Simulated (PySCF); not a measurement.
## Partial charges of 2,3,3-trimethyl-1-butene

2,3,3-trimethyl-1-butene, C₇H₁₄.
Z-matrix (Å and degrees, GFN2-xTB geometry), rows numbered from 1:
```
C 
C   1  1.3241
C   2  1.5030  1  119.63
C   2  1.5210  1  123.71  3  -179.60
C   4  1.5363  2  108.94  1   107.46
C   4  1.5320  2  112.11  1   -12.20
C   4  1.5345  2  110.16  1  -132.63
H   1  1.0742  2  123.65  3  -179.18
H   1  1.0781  2  121.00  3     0.72
H   3  1.0895  2  110.46  1   107.10
H   3  1.0875  2  111.44  1  -132.80
H   3  1.0872  2  110.29  1   -12.30
H   5  1.0878  4  110.34  2   -56.06
H   5  1.0880  4  110.01  2  -175.74
H   5  1.0869  4  111.40  2    64.42
H   6  1.0883  4  109.63  2  -175.83
H   6  1.0870  4  111.09  2    64.94
H   6  1.0874  4  110.80  2   -56.37
H   7  1.0865  4  111.52  2   -64.14
H   7  1.0883  4  110.37  2    56.83
H   7  1.0882  4  109.85  2   176.21
```

Density: PBE0/pcSseg-1 (PySCF); schemes: Mulliken, IAO, Hirshfeld and ESP-fitted. Geometry: GFN2-xTB; no solvent, vibrations or thermal averaging.

**Question.** Do the Mulliken, IAO, Hirshfeld and ESP-fitted schemes agree on where the charge is lowest?

**Answer.** The schemes don't all agree: Mulliken C4 (-0.582); IAO C3 (-0.422); Hirshfeld C1 (-0.122); ESP-fitted C1 (-0.653).

**Question.** For which atoms does the sign change between the 4 schemes (beyond +0.03 e in one, beyond −0.03 e in another)?

**Answer.** C2 and C4.

**Question.** Tabulate the Mulliken, IAO, Hirshfeld and ESP-fitted charges.

**Answer.** In e:

```
atom                      environment  Mulliken     IAO  Hirshfeld  ESP-fitted
  C1             terminal =CH2 carbon    -0.076  -0.352     -0.122      -0.653
  C2  fully substituted alkene carbon    -0.289  +0.028     +0.021      +0.197
  C3                   allylic carbon    -0.155  -0.422     -0.118      -0.482
  C4                   allylic carbon    -0.582  +0.048     +0.029      +0.605
  C5                    methyl carbon    -0.135  -0.411     -0.118      -0.534
  C6                    methyl carbon    -0.159  -0.414     -0.118      -0.580
  C7                    methyl carbon    -0.155  -0.414     -0.118      -0.542
  H8                 vinylic hydrogen    +0.099  +0.141     +0.038      +0.207
  H9                 vinylic hydrogen    +0.095  +0.140     +0.038      +0.221
 H10                  methyl hydrogen    +0.130  +0.148     +0.044      +0.134
 H11                  methyl hydrogen    +0.117  +0.140     +0.041      +0.124
 H12                  methyl hydrogen    +0.114  +0.146     +0.044      +0.145
 H13                  methyl hydrogen    +0.112  +0.141     +0.037      +0.118
 H14                  methyl hydrogen    +0.107  +0.135     +0.039      +0.128
 H15                  methyl hydrogen    +0.105  +0.131     +0.036      +0.127
 H16                  methyl hydrogen    +0.109  +0.134     +0.038      +0.142
 H17                  methyl hydrogen    +0.116  +0.135     +0.038      +0.135
 H18                  methyl hydrogen    +0.116  +0.138     +0.037      +0.128
 H19                  methyl hydrogen    +0.111  +0.134     +0.037      +0.125
 H20                  methyl hydrogen    +0.111  +0.138     +0.038      +0.122
 H21                  methyl hydrogen    +0.108  +0.136     +0.040      +0.132
```

Mean size of the charges over all atoms: ESP-fitted 0.266 e, IAO 0.192 e, Mulliken 0.148 e, Hirshfeld 0.057 e. Each set sums to the total charge, 0, to within 0.001 e. The IAO scheme projects the occupied orbitals on a minimal set of polarised atomic orbitals and counts the electrons in each atom's part of it. The Hirshfeld scheme divides the density at each point in proportion to the densities of the neutral, spherically averaged free atoms.

**Question.** Sum the charges by element.

**Answer.** 
```
element  atoms  Mulliken     IAO  Hirshfeld  ESP-fitted
      C      7    -1.551  -1.936     -0.546      -1.988
      H     14    +1.551  +1.936     +0.546      +1.989
```

**Question.** How closely do the schemes follow one another over all atoms?

**Answer.** Correlation coefficient and root-mean-square difference: IAO with Hirshfeld 1.00, 0.161 e; Hirshfeld with ESP-fitted 0.94, 0.268 e; IAO with ESP-fitted 0.91, 0.155 e; Mulliken with IAO 0.53, 0.203 e; Mulliken with Hirshfeld 0.47, 0.162 e; Mulliken with ESP-fitted 0.14, 0.352 e.

Run time: the PBE0/pcSseg-1 NMR shielding run behind this (21 atoms in its input) took 24 s of wall time on one thread of Arm Neoverse V2, with a peak memory of 1 GiB. The host was shared with other jobs.
